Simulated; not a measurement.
A set of 12 reactions (ligand exchange), with CCSD(T)/CBS values in kJ/mol:

```json
{"reaction": "`O[Si]([SiH3])([SiH3])S` + `[CH3][Mg][OH]` → `[CH3][Mg][O][SiH3]` + `O[SiH]([SiH3])S`", "ΔE": "-120.3"}
{"reaction": "`[OH][AlH][CH2]O[SiH2]F` + NH₃ → `[NH2][AlH][OH]` + `CO[SiH2]F`", "ΔE": "-116.2"}
{"reaction": "`[CH3][Zn][O]C=N` + `C[Si](C)(C)O` → `[CH3][Zn][O][Si](C)(C)C` + `N=CO`", "ΔE": "-25.4"}
{"reaction": "`[SiH3][CH2][InH2]` + `C[S][AlH][OH]` → `C[S][AlH][O][InH2]` + `C[SiH3]`", "ΔE": "-66.6"}
{"reaction": "`C[SiH2]B(O)O` + `CBN` → `CBN[SiH2]C` + `OBO`", "ΔE": "-79.0"}
{"reaction": "`C[SiH]([SiH3])[S][AlH2]` + `[AsH3]` → `C[SiH]([SiH3])[AsH2]` + `[AlH2][SH]`", "ΔE": "34.3"}
{"reaction": "`[NH2][Al]([NH2])[Br]` + H–F → `[NH2][Al]([F])[Br]` + NH₃", "ΔE": "-92.9"}
{"reaction": "`[Cl][SnH2][GeH3]` + `[OH][GeH2][F]` → `[F][GeH2][O][GeH3]` + `[Cl][SnH3]`", "ΔE": "20.4"}
{"reaction": "`O[Si]([SiH3])([SiH3])S` + H–F → `O[Si](F)([SiH3])S` + SiH₄", "ΔE": "-147.5"}
{"reaction": "`F[SiH2]C#[C][GeH3]` + `BC(=C)O` → `BC(=C)[O][GeH3]` + `C#C[SiH2]F`", "ΔE": "0.8"}
{"reaction": "`[NH2][Ge][SH]` + HBr → `[NH2][Ge][Br]` + H₂S", "ΔE": "-39.6"}
{"reaction": "`[OH][SnH2][SiH2]Cl` + `C[SiH](N)Cl` → `C[SiH](Cl)N[SiH2]Cl` + `[OH][SnH3]`", "ΔE": "-48.7"}
```

Gas-phase electronic energies from the program, PBE0-D4/def2-TZVP geometries. CCSD(T)/CBS is the MP2 limit (def2-TZVPP, def2-QZVPP) plus CCSD(T) − MP2 in def2-TZVPP, frozen cores. This one scheme is used for every species. Functionals use def2-TZVPP. B3LYP here is the variant with VWN-RPA as its local correlation; programs differ in this. def2 core potentials past Kr. For As, Br, Ge, In, Mg, Sn outer-core shells are correlated without core-valence functions, which leaves a few kJ/mol of doubt a bond. Scalar relativity is left out up to krypton. One conformer a species, not always the lowest. Close contacts that the SMILES don't draw, and that count in the energies: H···Al 1.96 Å in `C[SiH]([SiH3])[S][AlH2]`.

Question: Give the mean, mean absolute and largest difference (level minus CCSD(T)/CBS, kJ/mol) for: PBE-D4, r2SCAN-D4, B3LYP-D4, ωB97X-V, ωB97M-V, B2PLYP, HF/def2-TZVPP, MP2/def2-TZVPP, SCS-MP2/def2-TZVPP, HF/def2-QZVPP, MP2/def2-QZVPP, SCS-MP2/def2-QZVPP, MP2/CBS(def2), CCSD/CBS(def2). (Estimate.)

Answer: Computed: 
```tsv
level	mean	mean absolute	largest
PBE-D4	10.5	10.5	30.6
r2SCAN-D4	1.7	3.6	9.4
B3LYP-D4	-1.0	3.2	7.0
ωB97X-V	-1.3	3.5	-9.2
ωB97M-V	-1.3	3.1	-10.6
B2PLYP	-3.9	4.5	-13.8
HF/def2-TZVPP	-15.6	16.0	-38.6
MP2/def2-TZVPP	-2.4	3.8	-8.7
SCS-MP2/def2-TZVPP	-5.9	5.9	-15.3
HF/def2-QZVPP	-16.6	16.9	-40.9
MP2/def2-QZVPP	-1.9	3.1	-7.4
SCS-MP2/def2-QZVPP	-5.4	5.4	-11.9
MP2/CBS(def2)	-0.9	2.6	-7.5
CCSD/CBS(def2)	-1.9	1.9	-5.3
```

The largest T1 diagnostic in the set is 0.016, for `[CH3][Zn][O]C=N` (customary mark 0.02).

CCSD(T)/CBS is a level of theory with its own doubt, and the functionals carry their triple-zeta basis error, so these figures describe this set and don't rank the functionals.

Wall-clock times of runs on species here (2 to 19 atoms): PBE-D4/def2-TZVPP single point (45 runs), 0.2 to 13 s each on 2 to 4 threads, plus one NVIDIA H100 GPU for 3 of the runs; B3LYP-D4/def2-TZVPP single point (45 runs), 0.25 to 17 s each on 2 to 4 threads, plus one NVIDIA H100 GPU for 3 of the runs; B97M-V/def2-TZVPP single point (34 runs), 0.45 to 30 s each on 2 to 4 threads, plus one NVIDIA H100 GPU for one of the runs; wB97M-V/def2-TZVPP single point (45 runs), 0.55 to 36 s each on 2 to 4 threads, plus one NVIDIA H100 GPU for 3 of the runs; PBE0-D4/def2-TZVP relaxation (45 runs), 0.6 s to 3.1 min each on 2 to 4 threads, plus one NVIDIA H100 GPU for 5 of the runs; PBE0-D4/def2-TZVP vibrational analysis (33 runs), 1.2 s to 9 min each on 2 to 4 threads, plus one NVIDIA H100 GPU for 2 of the runs. They ran on various AMD EPYC, Arm Neoverse and Intel Xeon processors (where recorded). Some hosts and some GPUs were shared, and the program was a development build.
